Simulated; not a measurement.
**Nudged elastic band run: ClH7OSi2**

input.yaml

```yaml
crystal:
  periodic: [false, false, false]
  atoms:
    - { symbol: Si, position_ang: [-0.362838, 0.498944, -0.352854] }
    - { symbol: Cl, position_ang: [1.4949, 1.2989, 0.091939] }
    - { symbol: O, position_ang: [-0.324972, -1.130318, -0.158176] }
    - { symbol: Si, position_ang: [0.162505, -2.438159, 0.75058] }
    - { symbol: H, position_ang: [-0.66205, 0.804719, -1.772458] }
    - { symbol: H, position_ang: [-1.3446, 1.112671, 0.579325] }
    - { symbol: H, position_ang: [0.3187, 3.923134, -0.948049] }
    - { symbol: H, position_ang: [-0.182603, 4.419694, -1.230969] }
    - { symbol: H, position_ang: [1.651052, -2.477306, 0.831485] }
    - { symbol: H, position_ang: [-0.407702, -2.343265, 2.12744] }
    - { symbol: H, position_ang: [-0.342291, -3.668813, 0.081838] }
basis:
  gaussian: { orbitals: def2-SVP }
hamiltonian:
  xc: pbe0
neb:
  order_check: false
  images: 5
  f_tol: 0.03
  max_iterations: 60
  spring: 20.0
  final_atoms:
    - { symbol: Si, position_ang: [-1.12349742, 0.93298405, -0.76438415] }
    - { symbol: Cl, position_ang: [2.36161776, 1.88530864, 1.00709496] }
    - { symbol: O, position_ang: [0.14179232, -0.00308258, -0.17739509] }
    - { symbol: Si, position_ang: [0.33944927, -1.54745734, 0.45322028] }
    - { symbol: H, position_ang: [-1.90806039, 0.13442201, -1.75250956] }
    - { symbol: H, position_ang: [-2.0134873, 1.34659317, 0.35944031] }
    - { symbol: H, position_ang: [1.5203207, 1.09326152, 0.40401359] }
    - { symbol: H, position_ang: [-0.52104455, 2.12546848, -1.41755429] }
    - { symbol: H, position_ang: [1.80058318, -1.82045187, 0.49754864] }
    - { symbol: H, position_ang: [-0.24677519, -1.61549372, 1.82356869] }
    - { symbol: H, position_ang: [-0.35079737, -2.53135134, -0.43294239] }
  initial_path:
    images:
      - { positions_ang: [[-0.362838, 0.498944, -0.352854], [1.4949, 1.2989, 0.091939], [-0.324972, -1.130318, -0.158176], [0.162505, -2.438159, 0.75058], [-0.66205, 0.804719, -1.772458], [-1.3446, 1.112671, 0.579325], [0.3187, 3.923134, -0.948049], [-0.182603, 4.419694, -1.230969], [1.651052, -2.477306, 0.831485], [-0.407702, -2.343265, 2.12744], [-0.342291, -3.668813, 0.081838]] }
      - { positions_ang: [[-0.43432245, 0.61707148, -0.38844529], [1.57760815, 1.40085497, 0.07124302], [-0.33370417, -0.98646085, -0.12971264], [0.16523201, -2.31338069, 0.723311], [-0.68092606, 0.7789563, -1.81266303], [-1.3498021, 1.19182163, 0.6029999], [0.40748388, 3.53822863, -0.83346558], [-0.24015416, 3.83910152, -1.1038341], [1.64207564, -2.31410331, 0.81183437], [-0.43066935, -2.26315612, 2.07829533], [-0.32272039, -3.48873255, -0.01946199]] }
      - { positions_ang: [[-0.50580691, 0.73519897, -0.42403657], [1.6603163, 1.50280994, 0.05054705], [-0.34243635, -0.8426037, -0.10124927], [0.16795903, -2.18860238, 0.696042], [-0.69980213, 0.75319359, -1.85286806], [-1.35500419, 1.27097225, 0.6266748], [0.49626776, 3.15332326, -0.71888216], [-0.29770531, 3.25850903, -0.97669921], [1.63309928, -2.15090063, 0.79218374], [-0.45363669, -2.18304723, 2.02915066], [-0.30314978, -3.3086521, -0.12076198]] }
      - { positions_ang: [[-0.57729136, 0.85332645, -0.45962786], [1.74302445, 1.60476491, 0.02985107], [-0.35116852, -0.69874655, -0.07278591], [0.17068604, -2.06382407, 0.66877301], [-0.71867819, 0.72743089, -1.89307308], [-1.36020629, 1.35012288, 0.6503497], [0.58505165, 2.76841789, -0.60429874], [-0.35525647, 2.67791655, -0.84956431], [1.62412291, -1.98769794, 0.7725331], [-0.47660404, -2.10293835, 1.98000599], [-0.28357918, -3.12857165, -0.22206197]] }
      - { positions_ang: [[-0.75936005, 0.87987898, -0.56121329], [1.94922222, 1.69827949, 0.35559903], [-0.18684824, -0.46685856, -0.10765564], [0.22694045, -1.89170183, 0.5969221], [-1.11513893, 0.52976126, -1.84621857], [-1.57796663, 1.34894631, 0.5533799], [0.896808, 2.21003243, -0.26819463], [-0.41051916, 2.49376719, -1.0388943], [1.682943, -1.93194925, 0.68087162], [-0.39999442, -1.9404568, 1.92786022], [-0.30598524, -2.92949822, -0.29235544]] }
      - { positions_ang: [[-0.94142873, 0.90643152, -0.66279872], [2.15541999, 1.79179406, 0.681347], [-0.02252796, -0.23497057, -0.14252536], [0.28319486, -1.71957958, 0.52507119], [-1.51159966, 0.33209163, -1.79936407], [-1.79572697, 1.34776974, 0.45641011], [1.20856435, 1.65164698, 0.06790948], [-0.46578186, 2.30961783, -1.2282243], [1.74176309, -1.87620056, 0.58921013], [-0.3233848, -1.77797526, 1.87571446], [-0.32839131, -2.73042478, -0.36264892]] }
      - { positions_ang: [[-1.12349742, 0.93298405, -0.76438415], [2.36161776, 1.88530864, 1.00709496], [0.14179232, -0.00308258, -0.17739509], [0.33944927, -1.54745734, 0.45322028], [-1.90806039, 0.13442201, -1.75250956], [-2.0134873, 1.34659317, 0.35944031], [1.5203207, 1.09326152, 0.40401359], [-0.52104455, 2.12546848, -1.41755429], [1.80058318, -1.82045187, 0.49754864], [-0.24677519, -1.61549372, 1.82356869], [-0.35079737, -2.53135134, -0.43294239]] }
```

Launched with:

```bash
$ dft run input.yaml --threads 2 --pin off --max-ram 3072MiB --backend cpu --events-out ev --progress --plain --runs-dir out
```

Output, in part (warnings, iteration lines, the closing report on the highest movable image, with atoms numbered from 0):

```
NEB end point (image 0): max|allowed force component| = 2.644e-2 eV/Å (the criterion of neb.relax_end_points is 1.000e-2)
NEB end point (image 6): max|allowed force component| = 1.935e-2 eV/Å (the criterion of neb.relax_end_points is 1.000e-2)
NEB iter   1: max|band force component| = 6.162e0 eV/Å  barrier→ = 2.6125 eV  barrier← = 1.9746 eV  Δτ_max = 0.2000 Å  (164 SCF iters)
NEB iter   2: max|band force component| = 2.615e0 eV/Å  barrier→ = 2.1980 eV  barrier← = 1.5601 eV  Δτ_max = 0.2000 Å  (129 SCF iters)
NEB iter   3: max|band force component| = 1.091e0 eV/Å  barrier→ = 2.2126 eV  barrier← = 1.5747 eV  Δτ_max = 0.1970 Å  (127 SCF iters)
NEB iter   4: max|band force component| = 5.829e-1 eV/Å  barrier→ = 2.1973 eV  barrier← = 1.5594 eV  Δτ_max = 0.2000 Å  (119 SCF iters)
NEB iter   5: max|band force component| = 9.515e-1 eV/Å  barrier→ = 2.1236 eV  barrier← = 1.4856 eV  Δτ_max = 0.1016 Å  (126 SCF iters)
NEB iter   6: max|band force component| = 1.047e0 eV/Å  barrier→ = 1.9762 eV  barrier← = 1.3382 eV  CI = image 3  Δτ_max = 0.1019 Å  (125 SCF iters)
NEB iter   7: max|band force component| = 5.508e-1 eV/Å  barrier→ = 2.1875 eV  barrier← = 1.5496 eV  CI = image 3  Δτ_max = 0.1491 Å  (120 SCF iters)
NEB iter   8: max|band force component| = 3.013e-1 eV/Å  barrier→ = 2.2280 eV  barrier← = 1.5901 eV  CI = image 3  Δτ_max = 0.2000 Å  (122 SCF iters)
NEB iter   9: max|band force component| = 1.028e0 eV/Å  barrier→ = 2.2245 eV  barrier← = 1.5865 eV  CI = image 3  Δτ_max = 0.0942 Å  (120 SCF iters)
NEB iter  10: max|band force component| = 3.001e-1 eV/Å  barrier→ = 2.2168 eV  barrier← = 1.5788 eV  CI = image 3  Δτ_max = 0.0987 Å  (118 SCF iters)
NEB iter  11: max|band force component| = 1.746e-1 eV/Å  barrier→ = 2.2071 eV  barrier← = 1.5691 eV  CI = image 3  Δτ_max = 0.2000 Å  (112 SCF iters)
NEB iter  12: max|band force component| = 1.199e0 eV/Å  barrier→ = 2.1983 eV  barrier← = 1.5603 eV  CI = image 3  Δτ_max = 0.0986 Å  (118 SCF iters)
NEB iter  13: max|band force component| = 4.290e-1 eV/Å  barrier→ = 2.1895 eV  barrier← = 1.5515 eV  CI = image 3  Δτ_max = 0.1629 Å  (116 SCF iters)
NEB iter  14: max|band force component| = 4.485e-1 eV/Å  barrier→ = 2.1812 eV  barrier← = 1.5433 eV  CI = image 3  Δτ_max = 0.0847 Å  (117 SCF iters)
NEB iter  15: max|band force component| = 3.509e-1 eV/Å  barrier→ = 2.1735 eV  barrier← = 1.5355 eV  CI = image 3  Δτ_max = 0.0840 Å  (114 SCF iters)
NEB iter  16: max|band force component| = 3.554e-1 eV/Å  barrier→ = 2.1638 eV  barrier← = 1.5258 eV  CI = image 3  Δτ_max = 0.0421 Å  (114 SCF iters)
NEB iter  17: max|band force component| = 2.648e-1 eV/Å  barrier→ = 2.1585 eV  barrier← = 1.5205 eV  CI = image 3  Δτ_max = 0.0421 Å  (114 SCF iters)
NEB iter  18: max|band force component| = 1.347e-1 eV/Å  barrier→ = 2.1536 eV  barrier← = 1.5156 eV  CI = image 3  Δτ_max = 0.0421 Å  (112 SCF iters)
NEB iter  19: max|band force component| = 1.236e-1 eV/Å  barrier→ = 2.1489 eV  barrier← = 1.5110 eV  CI = image 3  Δτ_max = 0.0423 Å  (112 SCF iters)
NEB iter  20: max|band force component| = 1.182e-1 eV/Å  barrier→ = 2.1447 eV  barrier← = 1.5067 eV  CI = image 3  Δτ_max = 0.0421 Å  (114 SCF iters)
NEB iter  21: max|band force component| = 1.094e-1 eV/Å  barrier→ = 2.1408 eV  barrier← = 1.5029 eV  CI = image 3  Δτ_max = 0.0421 Å  (112 SCF iters)
NEB iter  22: max|band force component| = 1.069e-1 eV/Å  barrier→ = 2.1376 eV  barrier← = 1.4997 eV  CI = image 3  Δτ_max = 0.0421 Å  (112 SCF iters)
NEB iter  23: max|band force component| = 9.629e-2 eV/Å  barrier→ = 2.1352 eV  barrier← = 1.4972 eV  CI = image 3  Δτ_max = 0.0421 Å  (112 SCF iters)
NEB iter  24: max|band force component| = 1.724e-1 eV/Å  barrier→ = 2.1337 eV  barrier← = 1.4957 eV  CI = image 3  Δτ_max = 0.0211 Å  (110 SCF iters)
NEB iter  25: max|band force component| = 1.757e-1 eV/Å  barrier→ = 2.1333 eV  barrier← = 1.4954 eV  CI = image 3  Δτ_max = 0.0105 Å  (112 SCF iters)
NEB iter  26: max|band force component| = 1.269e-1 eV/Å  barrier→ = 2.1332 eV  barrier← = 1.4952 eV  CI = image 3  Δτ_max = 0.0105 Å  (109 SCF iters)
NEB iter  27: max|band force component| = 5.155e-2 eV/Å  barrier→ = 2.1330 eV  barrier← = 1.4950 eV  CI = image 3  Δτ_max = 0.0211 Å  (110 SCF iters)
NEB iter  28: max|band force component| = 5.052e-2 eV/Å  barrier→ = 2.1329 eV  barrier← = 1.4949 eV  CI = image 3  Δτ_max = 0.0422 Å  (114 SCF iters)
NEB iter  29: max|band force component| = 1.501e-1 eV/Å  barrier→ = 2.1328 eV  barrier← = 1.4948 eV  CI = image 3  Δτ_max = 0.0210 Å  (111 SCF iters)
NEB iter  30: max|band force component| = 5.022e-2 eV/Å  barrier→ = 2.1328 eV  barrier← = 1.4948 eV  CI = image 3  Δτ_max = 0.0420 Å  (110 SCF iters)
NEB iter  31: max|band force component| = 2.910e-2 eV/Å  barrier→ = 2.1328 eV  barrier← = 1.4948 eV  CI = image 3  Δτ_max = 0.0000 Å  (227 SCF iters)
Total energy: -30415.56670345 eV, -1117.7514599401 hartree
Atom 0 at    -0.775558     0.939124    -0.497315 Å, force     0.002147     0.000878     0.000078 eV/Å
Atom 1 at     1.131648     1.260190     1.163926 Å, force     0.001356    -0.000636    -0.001316 eV/Å
Atom 2 at    -0.493967    -0.664359    -0.417359 Å, force    -0.000344    -0.002648    -0.000681 eV/Å
Atom 3 at     0.343217    -1.805856     0.502154 Å, force     0.000025     0.002571    -0.002592 eV/Å
Atom 4 at    -1.387655     1.077798    -1.852428 Å, force     0.000400    -0.000620     0.000034 eV/Å
Atom 5 at    -1.608213     1.671139     0.481357 Å, force    -0.000058    -0.000334    -0.000028 eV/Å
Atom 6 at     0.779574     1.928969    -0.408302 Å, force    -0.000674     0.000293     0.001445 eV/Å
Atom 7 at     0.340908     2.088178    -1.178164 Å, force    -0.001523     0.000154     0.000594 eV/Å
Atom 8 at     1.791850    -1.769752     0.168646 Å, force    -0.000729    -0.000342     0.000679 eV/Å
Atom 9 at     0.107733    -1.609263     1.957450 Å, force    -0.000664     0.000642     0.001527 eV/Å
Atom 10 at    -0.229438    -3.115966     0.080136 Å, force     0.000065     0.000041     0.000259 eV/Å
Dipole moment:    -0.237681     0.080346    -0.337442 e Å
```

The run converged. Neighbouring images differ by up to 2.0 eV, so the band resolves the path poorly. Another band between the same ends (5 images) ends at a top of the same energy, where a vibrational analysis finds 1 clearly imaginary mode. The orbitals stay closed-shell, which can raise the energy where a bond breaks towards radicals; this wasn't checked here.

Final band (atoms are numbered from 1 in the order of the input):

```
image  path coordinate (Å)  energy (eV)  Si1–Cl2 (Å)  H7–H8 (Å)  Si1–H8 (Å)
    0                 0.00         0.00         2.07       0.76        4.02
    1                 1.95         0.00         2.07       0.76        4.09
    2                 3.90         0.17         2.09       0.76        3.11
    3                 5.85         2.13         2.55       0.90        1.74
    4                 7.04         0.81         3.40       1.72        1.51
    5                 8.23         0.73         3.73       2.47        1.49
    6                 9.41         0.64         4.02       2.92        1.49
```

The run took 6.5 min on 2 threads of Intel(R) Xeon(R) Processor @ 2.70GHz, on a shared host, peak memory 0.24 GiB.
